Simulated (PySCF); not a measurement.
**How methods differ on the ionisation energy of At⁺**

At⁺ [Xe] 4f14 5d10 6s2 6p4 (3P) → At²⁺ [Xe] 4f14 5d10 6s2 6p3 (4S), as a difference of total energies. Computed with PySCF 2.14 in aug-cc-pwCVDZ-PP with ECP60MDF (6s5p4d1f, 48 functions), with a scalar-relativistic core potential. Correlated levels: valence: 5s2 5p6 5d10 frozen; valence and next inner shell: nothing frozen outside the core potential. The calculations carry no spin-orbit coupling.

Q: Order these methods by the ionisation energy they give, lowest first.
A. SCS-MP2 (valence and next inner shell)
B. HSE06
C. r2SCAN
D. PBEsol

A: A (17.104 eV), C (17.631 eV), D (17.690 eV), B (17.725 eV).

Spin-orbit coupling is strong in these open shells (close to jj coupling). The scalar numbers leave it out and a first-order estimate fails, so it can dominate the gap to the real levels.

Errors of the correlated levels include the incompleteness of this basis and the frozen core.

For comparison: 17.88 ± 0.02 eV (semi-empirical (NIST evaluation); NIST Atomic Spectra Database, ionization energies).
